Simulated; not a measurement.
Reactions of `C=[C]([GeH3])Br`.

Gas-phase electronic energies from the program, PBE0-D4/def2-TZVP geometries. CCSD(T)/CBS is the MP2 limit (def2-TZVPP, def2-QZVPP) plus CCSD(T) − MP2 in def2-TZVPP, frozen cores. This one scheme is used for every species. Functionals use def2-TZVPP. For Br, Ge, Se outer-core shells are correlated without core-valence functions, which leaves a few kJ/mol of doubt a bond. Scalar relativity is left out up to krypton. Each species was taken in one conformer, which may not be the lowest.

```json
{"reaction": "`C=[C]([GeH3])Br` + `BS` → `B[S][GeH3]` + `C=CBr`", "MP2/CBS(def2) (kJ/mol)": "-45", "HF/CBS(def2) (kJ/mol)": "-56", "PBE-D4 (kJ/mol)": "-50", "CCSD/CBS(def2) (kJ/mol)": "-47", "CCSD(T)/CBS(def2) (kJ/mol)": "-45"}
{"reaction": "`C=[C]([GeH3])Br` + H–F → `C=C(F)Br` + GeH₄", "MP2/CBS(def2) (kJ/mol)": "95", "HF/CBS(def2) (kJ/mol)": "54", "PBE-D4 (kJ/mol)": "54", "CCSD/CBS(def2) (kJ/mol)": "80", "CCSD(T)/CBS(def2) (kJ/mol)": "82"}
{"reaction": "`C=[C]([GeH3])Br` + `OCBCl` → `ClBC[O][GeH3]` + `C=CBr`", "MP2/CBS(def2) (kJ/mol)": "-16", "HF/CBS(def2) (kJ/mol)": "-42", "PBE-D4 (kJ/mol)": "-15", "CCSD/CBS(def2) (kJ/mol)": "-21", "CCSD(T)/CBS(def2) (kJ/mol)": "-18"}
{"reaction": "`C=[C]([GeH3])Br` + `CNC` → `C[N](C)[GeH3]` + `C=CBr`", "MP2/CBS(def2) (kJ/mol)": "-5", "HF/CBS(def2) (kJ/mol)": "-9", "PBE-D4 (kJ/mol)": "-4", "CCSD/CBS(def2) (kJ/mol)": "-6", "CCSD(T)/CBS(def2) (kJ/mol)": "-5"}
{"reaction": "`C=[C]([GeH3])Br` + `OCS` → `OC[S][GeH3]` + `C=CBr`", "MP2/CBS(def2) (kJ/mol)": "-55", "HF/CBS(def2) (kJ/mol)": "-61", "PBE-D4 (kJ/mol)": "-64", "CCSD/CBS(def2) (kJ/mol)": "-55", "CCSD(T)/CBS(def2) (kJ/mol)": "-55"}
{"reaction": "`C=[C]([GeH3])Br` + HCl → `C=C(Cl)Br` + GeH₄", "MP2/CBS(def2) (kJ/mol)": "64", "HF/CBS(def2) (kJ/mol)": "62", "PBE-D4 (kJ/mol)": "47", "CCSD/CBS(def2) (kJ/mol)": "65", "CCSD(T)/CBS(def2) (kJ/mol)": "64"}
{"reaction": "`C=[C]([GeH3])Br` + `C[SiH2]N` → `C[SiH2][NH][GeH3]` + `C=CBr`", "MP2/CBS(def2) (kJ/mol)": "-14", "HF/CBS(def2) (kJ/mol)": "-31", "PBE-D4 (kJ/mol)": "-14", "CCSD/CBS(def2) (kJ/mol)": "-18", "CCSD(T)/CBS(def2) (kJ/mol)": "-16"}
{"reaction": "`C=[C]([GeH3])Br` + H₂Se → `C=[C]([GeH3])[SeH]` + HBr", "MP2/CBS(def2) (kJ/mol)": "-15", "HF/CBS(def2) (kJ/mol)": "-7", "PBE-D4 (kJ/mol)": "-12", "CCSD/CBS(def2) (kJ/mol)": "-12", "CCSD(T)/CBS(def2) (kJ/mol)": "-13"}
```

Largest T1 diagnostic: 0.015, for `BS`.

Wall-clock times of runs on species here (2 to 13 atoms): PBE0-D4/def2-TZVPP single point (20 runs), 0.15 to 4.6 s each on 2 to 4 threads; CCSD(T)/def2-QZVPP single point (7 runs), 0.75 to 33 s each on 2 threads, plus one NVIDIA H100 GPU for one of the runs; MP2/def2-QZVPP single point (13 runs), 6 to 35 s each on 2 to 4 threads; PBE0-D4/def2-TZVP vibrational analysis (15 runs), 1.2 s to 3.4 min each on 2 to 4 threads. They ran on various AMD EPYC, Arm Neoverse and Intel Xeon processors (where recorded). Some hosts and some GPUs were shared, so the times are rough. The program was a development build.
